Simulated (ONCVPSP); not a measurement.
## Plane-wave convergence, ONCV potential for indium (In)

| Item | Value |
| --- | --- |
| Element | In |
| Generator | ONCVPSP 4.0.1 |
| Type | optimised norm-conserving Vanderbilt (ONCV) |
| Functional | LDA (Perdew-Zunger) |
| Relativity | scalar-relativistic |
| Frozen core | [Ar] 3d10 4s2 |
| Valence charge | 19 |
| Reference configuration | 4p6 4d10 5s2 5p1 |
| Partial waves | 5s: rc 1.90 bohr, ncon 4, nbas 9, qcut 3 1/bohr, 2 projectors, debl 3 Ha; 4p+5p: rc 1.60 bohr, ncon 4, nbas 8, qcut 7.6 1/bohr, 2 projectors; 4d: rc 1.75 bohr, ncon 4, nbas 8, qcut 7.2 1/bohr, 2 projectors, debl 3.6 Ha |
| Local potential | polynomial inside 1.25 bohr (lpopt 5, dvloc0 0 Ha) |
| Core correction | Teter function, fcfact 4.5, rcfact 1.8 |

Task: For each optimised wave give the share of its norm inside rc, the residual kinetic energy above qcut (Ha) and the cutoffs (Ha) for errors of 10, 1, 0.1 and 0.01 mHa per electron.

Result:

```csv
wave,norm inside rc,residual KE,10 mHa,1 mHa,0.1 mHa,0.01 mHa
5s,0.239,2.8e-03,3.4,6.4,24.4,55.3
s projector 2,0.114,1.4e-01,10.4,34.0,80.9,98.4
4p,0.963,7.6e-06,17.8,22.0,25.4,29.0
5p,0.037,7.9e-07,12.3,17.5,21.7,25.1
4d,0.870,4.4e-04,20.5,24.4,54.5,81.1
d projector 2,0.174,2.3e-03,22.6,29.3,87.5,102.3
```

The occupied waves need 24 Ha and 54 Ha for 1 and 0.1 mHa. Note: ghosts flagged at negative energy: s at -52.3 eV; no localised positive-energy state flagged. A true bound ghost makes a file unfit for plane-wave use. 1 of 4 tests not solved or not reliable.

Time and hardware: the ONCVPSP run behind this needed 3.5 s on one thread (processor not recorded).
